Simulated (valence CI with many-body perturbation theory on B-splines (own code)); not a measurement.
**Lr87+ in brief**

Computed by relativistic CI+MBPT: six valence electrons over a frozen Dirac-Fock core [Ne], radial functions for each j: 9 s, 9 p, 8 d, 6 f, 3 g, 1 h, with the one-electron correlation potential Σ1 (screened to all orders), the two-electron term Σ2, the three-electron term Σ3, Breit, model QED; selected single and double excitations, second order for the rest, scaled by the run's own slope (own B-spline code, finite nucleus).

No measured spectrum was set against this ion. As an estimate, large intervals hold to a few tenths of a per cent, small ones and those within an open d or f shell to about a per cent. Among the levels kept, up to 1400 cm⁻¹ of a level comes from second order outside the variational space, and about a tenth of that is noise between levels of different J, which matters for small intervals.

Levels are named by their leading jj configuration (3d3/2^4 stands for four electrons in 3d with j = 3/2), which in mixed levels can hold well under half, so a name can repeat and another be missing.

Rates and lifetimes use the calculated energies. Strong lines usually hold to 10 to 20 %, long lifetimes can be off by a factor of two.

Task: What is the ground level?

Result: (3s^2 3p1/2^2 3p3/2^2) J=2, composition 67 % 3s2 3p4 3P + 33 % 3s2 3p4 1D, g = 1.309.

Task: Name the longest-lived excited levels whose lifetime is computed, and their main decay.

Result: (3s^2 3p1/2^2 3p3/2 3d3/2) J=0 at 377.5 eV lives 258 ms, mostly by M1 to (3s^2 3p1/2^2 3p3/2 3d3/2) J=1; (3s^2 3p1/2^2 3p3/2^2) J=0 at 30.7 eV lives 36.3 ms, mostly by E2 to (3s^2 3p1/2^2 3p3/2^2) J=2; (3s^2 3p1/2^2 3p3/2 3d5/2) J=4 at 735.5 eV lives 3.78 ns, mostly by M1 to (3s^2 3p1/2^2 3p3/2 3d3/2) J=3.

Task: What is the ionisation energy?

Result: 13094 eV; NIST lists 13090 ± 250 eV (theoretical).

Task: Among levels below 2623.7 eV, which E1 lines absorb most strongly from the ground level?

Result: to (3s^2 3p1/2 3p3/2^2 3d3/2) J=2 at 0.5440 nm, f = 0.423; to (3s^2 3p1/2 3p3/2^2 3d3/2) J=3 at 0.5481 nm, f = 0.361; to (3s^2 3p1/2 3p3/2^2 3d3/2) J=1 at 0.5361 nm, f = 0.198.

Task: How well does LS coupling describe the low levels?

Result: Among the lowest 20 levels the leading LS term, summed over configurations, holds 45 % on average. For single configurations the figures are 45 % in LS and 100 % in jj coupling. Terms mix most in the J = 2 level at 1140.1 eV, where the leading one holds 23 %.

Task: Where does the other parity begin?

Result: At (3s^2 3p1/2^2 3p3/2 3d3/2) J=2, 362.7 eV.

Task: What are the static dipole polarisabilities of the lowest levels?

Result: (3s^2 3p1/2^2 3p3/2^2) J=2 0.000578; (3s^2 3p1/2^2 3p3/2^2) J=0 0.000577 bohr³, of which the core gives 9.32e-06.

Cost: the calculation behind this took 8.7 min (wall time) on one thread of Intel Xeon at 2.3 GHz. The host was shared, so the time is rough.
